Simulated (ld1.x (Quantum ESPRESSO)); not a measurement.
**Building the TM potential for Pa (Z = 91) (LDA (PZ), scalar-relativistic).**

Input for ld1.x (Quantum ESPRESSO) 7.5:

```
&input
   title='Pa', zed=91., rel=1, dft='PZ', iswitch=3,
   config='[Rn] 5f1.5 6d1.5 7s2 7p0',
   nld=4, rlderiv=4.55, eminld=-2.0, emaxld=5.0, deld=0.02
 /
 &inputp
   pseudotype=2, tm=.true., lloc=-1, rcloc=2.50,
   nlcc=.true., new_core_ps=.true., rcore=1.40,
   file_pseudopw='Pa.UPF', file_wfcaegen='ae.wfc', file_wfcncgen='nc.wfc', file_beta='beta', file_chi='chi'
 /
4
7S  1  0   2.00   0.00  3.35  3.35  0.0
7P  2  1   0.00   0.00  4.05  4.05  0.0
6D  3  2   1.50   0.00  4.20  4.20  0.0
5F  4  3   1.50   0.00  1.80  1.80  0.0
 &test
   configts(1)='5f1.5 6d1.5 7s2 7p0'
 /
```

Command:

```bash
ld1.x < Pa.in > Pa.out
```

Output (shortened: banner, matrices, multipoles, cross overlaps and the repeated all-electron block are left out):

```
Program LD1 v.7.5
     --------------------------- All-electron run ----------------------------

     Pa
     scalar relativistic calculation

     atomic number is 91.00
     dft =PZ   lsd =0 sic =0 latt =0  beta=0.20 tr2=1.0E-14
     Exchange-correlation= PZ
                           (   1   1   0   0   0   0   0)
     mesh =1291 r(mesh) = 100.90107 a.u. xmin = -7.00 dx = 0.01250
     1 Ry =  13.60569312 eV, c = 137.03599908

     n l     nl                  e(Ry)          e(Ha)          e(eV)
     1 0     1S 1( 2.00)     -8303.3145     -4151.6572   -112972.3486
     2 0     2S 1( 2.00)     -1546.2132      -773.1066    -21037.3028
     2 1     2P 1( 6.00)     -1289.0740      -644.5370    -17538.7458
     3 0     3S 1( 2.00)      -388.9685      -194.4842     -5292.1857
     3 1     3P 1( 6.00)      -317.4322      -158.7161     -4318.8849
     4 0     4S 1( 2.00)       -98.4195       -49.2098     -1339.0661
     4 1     4P 1( 6.00)       -75.0491       -37.5246     -1021.0957
     3 2     3D 1(10.00)      -254.4276      -127.2138     -3461.6641
     5 0     5S 1( 2.00)       -21.8216       -10.9108      -296.8982
     5 1     5P 1( 6.00)       -14.6253        -7.3126      -198.9869
     4 2     4D 1(10.00)       -51.2262       -25.6131      -696.9677
     6 0     6S 1( 2.00)        -3.4709        -1.7355       -47.2243
     5 2     5D 1(10.00)        -6.9923        -3.4962       -95.1355
     4 3     4F 1(14.00)       -25.8267       -12.9134      -351.3905
     6 1     6P 1( 6.00)        -1.7280        -0.8640       -23.5113
     5 3     5F 1( 1.50)        -0.2828        -0.1414        -3.8473
     6 2     6D 1( 1.50)        -0.2112        -0.1056        -2.8729
     7 0     7S 1( 2.00)        -0.3311        -0.1656        -4.5050
     7 1     7P 1( 0.00)        -0.0945        -0.0473        -1.2860

     final scf error:  4.7E-15 reached in  35 iterations

     Etot =  -54384.517375 Ry,  -27192.258687 Ha, -739939.054046 eV

     Ekin =   63734.642546 Ry,   31867.321273 Ha,  867153.987780 eV
     Encl = -137498.905821 Ry,  -68749.452910 Ha,-1870767.917341 eV
     Eh   =   20277.829640 Ry,   10138.914820 Ha,  275893.927281 eV
     Exc  =    -898.083740 Ry,    -449.041870 Ha,  -12219.051766 eV

     normalization and overlap integrals

     s(1S/1S) =  1.000000  <r> =   0.0139  <r2> =    0.0003  r(max) =   0.0082
     s(2S/2S) =  1.000000  <r> =   0.0582  <r2> =    0.0040  r(max) =   0.0492
     s(2P/2P) =  1.000000  <r> =   0.0541  <r2> =    0.0036  r(max) =   0.0419
     s(3S/3S) =  1.000000  <r> =   0.1503  <r2> =    0.0259  r(max) =   0.1390
     s(3P/3P) =  1.000000  <r> =   0.1543  <r2> =    0.0276  r(max) =   0.1407
     s(4S/4S) =  1.000000  <r> =   0.3260  <r2> =    0.1199  r(max) =   0.3093
     s(4P/4P) =  1.000000  <r> =   0.3509  <r2> =    0.1398  r(max) =   0.3293
     s(3D/3D) =  1.000000  <r> =   0.1403  <r2> =    0.0230  r(max) =   0.1152
     s(5S/5S) =  1.000000  <r> =   0.6813  <r2> =    0.5187  r(max) =   0.6467
     s(5P/5P) =  1.000000  <r> =   0.7675  <r2> =    0.6610  r(max) =   0.7147
     s(4D/4D) =  1.000000  <r> =   0.3644  <r2> =    0.1528  r(max) =   0.3334
     s(6S/6S) =  1.000000  <r> =   1.4988  <r2> =    2.5084  r(max) =   1.3691
     s(5D/5D) =  1.000000  <r> =   0.9054  <r2> =    0.9311  r(max) =   0.8201
     s(4F/4F) =  1.000000  <r> =   0.3623  <r2> =    0.1539  r(max) =   0.2906
     s(6P/6P) =  1.000000  <r> =   1.8462  <r2> =    3.8367  r(max) =   1.6514
     s(5F/5F) =  1.000000  <r> =   1.5423  <r2> =    3.0004  r(max) =   1.1070
     s(6D/6D) =  1.000000  <r> =   3.1876  <r2> =   12.0828  r(max) =   2.4330
     s(7S/7S) =  1.000000  <r> =   4.0279  <r2> =   18.3133  r(max) =   3.4526
     s(7P/7P) =  1.000000  <r> =   5.8929  <r2> =   39.7108  r(max) =   4.8995

     ------------------------ End of All-electron run ------------------------

     --------------------- Generating NC pseudopotential ---------------------

      Generating local potential from pseudized AE potential:
      Matching radius rcloc =   2.5000

      Local pseudo, rcloc= 2.495 Estimated cut-off energy=     4.03 Ry

      Computing core charge for nlcc:

       r > 1.40 : true rho core
      Core charge pseudized with two Bessel functions
      Integrated core pseudo-charge :  20.90

      Wfc   7S  rcut= 3.367  Using Troullier-Martins method

      Wfc   7P  rcut= 4.011  Using Troullier-Martins method

      Wfc   6D  rcut= 4.217  Using Troullier-Martins method

      Wfc   5F  rcut= 1.802  Using Troullier-Martins method

     ------------------- End of pseudopotential generation -------------------

     Computing logarithmic derivative in   4.57410
     Computing logarithmic derivative in   4.57410
     Computing the partial wave expansion
     R is outside the sphere for l=    0 j= 0.00
     R is outside the sphere for l=    1 j= 0.00
     R is outside the sphere for l=    2 j= 0.00
     R is outside the sphere for l=    3 j= 0.00

     ---------------------- Testing the pseudopotential ----------------------

     Pa
     scalar relativistic calculation

     atomic number is 91.00   valence charge is  5.00
     dft =PZ   lsd =0 sic =0 latt =0  beta=0.20 tr2=1.0E-14
     mesh =1291 r(mesh) = 100.90107 xmin = -7.00 dx = 0.01250

     n l     nl             e AE (Ry)        e PS (Ry)    De AE-PS (Ry)
     4 3     5F   1( 1.50)       -0.28277       -0.28276       -0.00001
     3 2     6D   1( 1.50)       -0.21115       -0.21115        0.00000
     1 0     7S   1( 2.00)       -0.33111       -0.33111        0.00000
     2 1     7P   1( 0.00)       -0.09452       -0.09452       -0.00000

     eps = 1.4E-15  iter =  4

     Etot =  -54384.517375 Ry,  -27192.258687 Ha, -739939.054046 eV
     Etotps =   -41.377265 Ry,     -20.688632 Ha,    -562.966367 eV

     Ekin =      16.963789 Ry,       8.481895 Ha,     230.804109 eV
     Encl =     -22.393264 Ry,     -11.196632 Ha,    -304.675878 eV
     Ehrt =       7.538649 Ry,       3.769324 Ha,     102.568539 eV
     Ecxc =     -36.982333 Ry,     -18.491166 Ha,    -503.170271 eV
     (Ecc =     -32.700307 Ry,     -16.350153 Ha,    -444.910337 eV)
     Epseu=      -6.504106 Ry,      -3.252053 Ha,     -88.492867 eV

     ---------------------- End of pseudopotential test ----------------------
```

Note: ghost states, extra bound levels that the all-electron valence spectrum of the same l lacks: s at -52.3 eV, p at -18.9 eV. A true bound ghost makes a file unfit for plane-wave use.

Generation and configuration tests took about 4.6 s on one core of a shared server CPU.

Transferability test of the new file with ld1.x, input:

```
&input
   title='Pa', zed=91., rel=1, dft='PZ', iswitch=2,
   config='[Rn] 5f1.5 6d1.5 7s2 7p0'
 /
 &test
   file_pseudo='Pa.UPF', nconf=10,
   configts(1)='5f1.5 6d1.5 7s2 7p0',
   configts(2)='5f2 6d1 7s2 7p0',
   configts(3)='5f2 6d1 7s1 7p0',
   configts(4)='5f2 6d1 7s0 7p0',
   configts(5)='5f2 6d1 7s0 7p1',
   configts(6)='5f1 6d2 7s1 7p0',
   configts(7)='5f2 6d2 7s1 7p0',
   configts(8)='5f1 6d2 7s2 7p0',
   configts(9)='5f1.5 6d1.5 7s2 7p0', lsdts(9)=1,
   configts(10)='5f2 6d1 7s2 7p0', lsdts(10)=1
 /
```

```bash
ld1.x < Pa.test.in > Pa.test.out
```

Pseudopotential blocks of its output, shortened (energy terms left out; the distinct warnings before each block abridged to one line each):

```
     ---------------------- Testing the pseudopotential ----------------------

     n l     nl             e AE (Ry)        e PS (Ry)    De AE-PS (Ry)
     4 3     5F   1( 1.50)       -0.28277       -0.28276       -0.00001
     3 2     6D   1( 1.50)       -0.21115       -0.21115        0.00000
     1 0     7S   1( 2.00)       -0.33111       -0.33111        0.00000
     2 1     7P   1( 0.00)       -0.09452       -0.09452       -0.00000

     eps = 2.0E-15  iter =  4

     Etot =  -54384.517375 Ry,  -27192.258687 Ha, -739939.054045 eV
     Etotps =   -41.377265 Ry,     -20.688632 Ha,    -562.966369 eV

     ---------------------- End of pseudopotential test ----------------------

          ---------------------- Testing the pseudopotential ----------------------

     n l     nl             e AE (Ry)        e PS (Ry)    De AE-PS (Ry)
     4 3     5F   1( 2.00)       -0.18340       -0.15258       -0.03082  !
     3 2     6D   1( 1.00)       -0.18422       -0.18078       -0.00344
     1 0     7S   1( 2.00)       -0.31787       -0.32002        0.00215
     2 1     7P   1( 0.00)       -0.09107       -0.09326        0.00218

     eps = 5.4E-15  iter = 10

     Etot =  -54384.536452 Ry,  -27192.268226 Ha, -739939.313607 eV
     Etotps =   -41.387343 Ry,     -20.693671 Ha,    -563.103482 eV
     dEtot_ae =      -0.019077 Ry
     dEtot_ps =      -0.010078 Ry,   Delta E=      -0.009000 Ry

     ---------------------- End of pseudopotential test ----------------------

          ---------------------- Testing the pseudopotential ----------------------

     n l     nl             e AE (Ry)        e PS (Ry)    De AE-PS (Ry)
     4 3     5F   1( 2.00)       -0.62280       -0.58652       -0.03628  !
     3 2     6D   1( 1.00)       -0.58998       -0.58560       -0.00437
     1 0     7S   1( 1.00)       -0.69057       -0.69343        0.00286
     2 1     7P   1( 0.00)       -0.40003       -0.40370        0.00368

     eps = 7.5E-15  iter =  8

     Etot =  -54384.036223 Ry,  -27192.018112 Ha, -739932.507641 eV
     Etotps =   -40.884461 Ry,     -20.442230 Ha,    -556.261428 eV
     dEtot_ae =       0.481152 Ry
     dEtot_ps =       0.492804 Ry,   Delta E=      -0.011652 Ry

     ---------------------- End of pseudopotential test ----------------------

          Warning: n=2, l=1 expected 0 nodes, found 1
     ---------------------- Testing the pseudopotential ----------------------

     n l     nl             e AE (Ry)        e PS (Ry)    De AE-PS (Ry)
     4 3     5F   1( 2.00)       -1.12585       -1.08900       -0.03685  !
     3 2     6D   1( 1.00)       -1.04514       -1.04370       -0.00144
     1 0     7S   1( 0.00)       -1.09359       -1.10102        0.00743  !
     2 1     7P   1( 0.00)       -0.73805       -0.73805        0.00000

     eps = 3.2E-16  iter =  7

     Etot =  -54383.145625 Ry,  -27191.572813 Ha, -739920.390442 eV
     Etotps =   -39.988950 Ry,     -19.994475 Ha,    -544.077388 eV
     dEtot_ae =       1.371749 Ry
     dEtot_ps =       1.388315 Ry,   Delta E=      -0.016565 Ry

     ---------------------- End of pseudopotential test ----------------------

          ---------------------- Testing the pseudopotential ----------------------

     n l     nl             e AE (Ry)        e PS (Ry)    De AE-PS (Ry)
     4 3     5F   1( 2.00)       -0.71536       -0.68240       -0.03297  !
     3 2     6D   1( 1.00)       -0.66260       -0.65930       -0.00330
     1 0     7S   1( 0.00)       -0.74823       -0.75129        0.00306
     2 1     7P   1( 1.00)       -0.45099       -0.45345        0.00247

     eps = 8.3E-17  iter =  9

     Etot =  -54383.743085 Ry,  -27191.871542 Ha, -739928.519291 eV
     Etotps =   -40.591364 Ry,     -20.295682 Ha,    -552.273641 eV
     dEtot_ae =       0.774290 Ry
     dEtot_ps =       0.785901 Ry,   Delta E=      -0.011611 Ry

     ---------------------- End of pseudopotential test ----------------------

          ---------------------- Testing the pseudopotential ----------------------

     n l     nl             e AE (Ry)        e PS (Ry)    De AE-PS (Ry)
     4 3     5F   1( 1.00)       -0.84218       -0.88051        0.03834  !
     3 2     6D   1( 2.00)       -0.66064       -0.66791        0.00727  !
     1 0     7S   1( 1.00)       -0.72941       -0.72853       -0.00088
     2 1     7P   1( 0.00)       -0.41959       -0.41959        0.00000

     eps = 6.5E-15  iter =  8

     Etot =  -54383.927484 Ry,  -27191.963742 Ha, -739931.028166 eV
     Etotps =   -40.782126 Ry,     -20.391063 Ha,    -554.869088 eV
     dEtot_ae =       0.589891 Ry
     dEtot_ps =       0.595139 Ry,   Delta E=      -0.005248 Ry

     ---------------------- End of pseudopotential test ----------------------

          ---------------------- Testing the pseudopotential ----------------------

     n l     nl             e AE (Ry)        e PS (Ry)    De AE-PS (Ry)
     4 3     5F   1( 2.00)       -0.12798       -0.09181       -0.03617  !
     3 2     6D   1( 2.00)       -0.15193       -0.15019       -0.00175
     1 0     7S   1( 1.00)       -0.29634       -0.30078        0.00444
     2 1     7P   1( 0.00)       -0.08297       -0.08694        0.00396

     eps = 2.2E-15  iter = 11

     Etot =  -54384.397314 Ry,  -27192.198657 Ha, -739937.420531 eV
     Etotps =   -41.242084 Ry,     -20.621042 Ha,    -561.127135 eV
     dEtot_ae =       0.120061 Ry
     dEtot_ps =       0.135181 Ry,   Delta E=      -0.015120 Ry

     ---------------------- End of pseudopotential test ----------------------

          ---------------------- Testing the pseudopotential ----------------------

     n l     nl             e AE (Ry)        e PS (Ry)    De AE-PS (Ry)
     4 3     5F   1( 1.00)       -0.38979       -0.43094        0.04116  !
     3 2     6D   1( 2.00)       -0.23873       -0.24413        0.00540  !
     1 0     7S   1( 2.00)       -0.34347       -0.34121       -0.00226
     2 1     7P   1( 0.00)       -0.09730       -0.09467       -0.00263

     eps = 3.0E-16  iter = 10

     Etot =  -54384.460084 Ry,  -27192.230042 Ha, -739938.274562 eV
     Etotps =   -41.313178 Ry,     -20.656589 Ha,    -562.094421 eV
     dEtot_ae =       0.057291 Ry
     dEtot_ps =       0.064087 Ry,   Delta E=      -0.006796 Ry

     ---------------------- End of pseudopotential test ----------------------

          ---------------------- Testing the pseudopotential ----------------------

     n l     nl             e AE (Ry)        e PS (Ry)    De AE-PS (Ry)
     4 3     5F   1( 1.50)       -0.30834       -0.31067        0.00233
     3 2     6D   1( 1.50)       -0.23339       -0.23364        0.00025
     1 0     7S   1( 1.00)       -0.34724       -0.34747        0.00023
     2 1     7P   1( 0.00)       -0.10150       -0.10161        0.00012
     4 3     5F   2( 0.00)       -0.23981       -0.23287       -0.00694  !
     3 2     6D   2( 0.00)       -0.17691       -0.17560       -0.00130
     1 0     7S   2( 1.00)       -0.30642       -0.30586       -0.00057
     2 1     7P   2( 0.00)       -0.08363       -0.08355       -0.00008

     eps = 6.6E-15  iter =  9

     Etot =  -54384.564157 Ry,  -27192.282079 Ha, -739939.690551 eV
     Etotps =   -41.428162 Ry,     -20.714081 Ha,    -563.658854 eV
     dEtot_ae =      -0.046782 Ry
     dEtot_ps =      -0.050897 Ry,   Delta E=       0.004114 Ry

     ---------------------- End of pseudopotential test ----------------------

          ---------------------- Testing the pseudopotential ----------------------

     n l     nl             e AE (Ry)        e PS (Ry)    De AE-PS (Ry)
     4 3     5F   1( 2.00)       -0.21187       -0.18137       -0.03050  !
     3 2     6D   1( 1.00)       -0.20336       -0.19997       -0.00338
     1 0     7S   1( 1.00)       -0.33133       -0.33362        0.00230
     2 1     7P   1( 0.00)       -0.09677       -0.09908        0.00232
     4 3     5F   2( 0.00)       -0.13603       -0.09726       -0.03878  !
     3 2     6D   2( 0.00)       -0.15477       -0.14937       -0.00540  !
     1 0     7S   2( 1.00)       -0.29722       -0.29837        0.00115
     2 1     7P   2( 0.00)       -0.08210       -0.08389        0.00180

     eps = 7.4E-16  iter =  9

     Etot =  -54384.586527 Ry,  -27192.293264 Ha, -739939.994913 eV
     Etotps =   -41.442130 Ry,     -20.721065 Ha,    -563.848897 eV
     dEtot_ae =      -0.069153 Ry
     dEtot_ps =      -0.064865 Ry,   Delta E=      -0.004288 Ry

     ---------------------- End of pseudopotential test ----------------------
```
